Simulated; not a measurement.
Question: All-electron calculation, scalar-relativistic Kohn-Sham, exchange-only LDA, spin-unpolarised, spherical densities, finite nucleus; Fermi nuclear charge, rms radius of each element as measured or else 0.836 A^(1/3) + 0.57 fm. Program: a radial shooting solver on a logarithmic mesh with Libxc functionals. Response by self-consistent Sternheimer equations with the Hartree and adiabatic exchange-only LDA kernel, the relativistic mass of each level held fixed and spin-orbit coupling left out. For heavy and open-shell atoms this level of theory can miss by tens of per cent. Rank B+, Sg, Mg+, U2+, Rb, Se (NIST ground configurations) by static dipole polarisability, largest first.

Answer: Rb 329.8, Sg 72.16, U2+ 34.47, Se 30.81, Mg+ 30.45, B+ 10.94 bohr^3.

Cost: 6 timed runs behind this took 0.17 to 2.6 s of wall time each (median 1.1 s), on one thread (processor not recorded).
